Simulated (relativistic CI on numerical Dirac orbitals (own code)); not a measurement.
Radial parameters of Rg¹⁰⁷⁺

Method of calculation: Dirac-Coulomb-Breit CI, separate exchange-only KLI orbitals for each configuration, QED by a radiative potential, unscaled Slater integrals (own radial code, finite nucleus).

Slater integrals F^k, G^k are unscaled and averaged over j, outside the closed core 1s2; ζ comes from projecting the Hamiltonian with its Breit term on Σ l·s of the shell.

- 2s 2p: G^1(2s,2p) = 2.6315e+06, ζ(2p) = 5.924e+07 cm⁻¹; <r>(2s) = 0.03971, <r^2>(2s) = 0.00194, <r>(2p) = 0.03884, <r^2>(2p) = 0.001904 (bohr units).
- 2p2: F^2(2p,2p) = 2.2768e+06, ζ(2p) = 5.9251e+07 cm⁻¹; <r>(2p) = 0.03886, <r^2>(2p) = 0.001906 (bohr units).
- 2p 3s: ζ(2p) = 5.9697e+07, G^1(2p,3s) = 288770 cm⁻¹; <r>(2p) = 0.03877, <r^2>(2p) = 0.001898, <r>(3s) = 0.09769, <r^2>(3s) = 0.01108 (bohr units).

Averages of the first 10 configurations, taken without configuration mixing, which lowers the lowest level and can move excited configurations by several eV; other configurations of the list can lie among them:

```
Configuration  Parity  States  Average energy above the lowest level (eV)
          2s2    even       1                                        17.8
        2s 2p     odd      12                                      7667.4
          2p2    even      15                                     15432.4
        2p 3s     odd      12                                     38596.2
        2p 3p    even      36                                     40872.7
        2s 3s    even       4                                     30866.5
        2s 3p     odd      12                                     33158.3
        2s 3d    even      20                                     34705.3
        2s 4s    even       4                                     41083.6
        2s 4p     odd      12                                     42024.5
```

The run behind this took 0.75 s of wall time on one thread (processor not recorded).
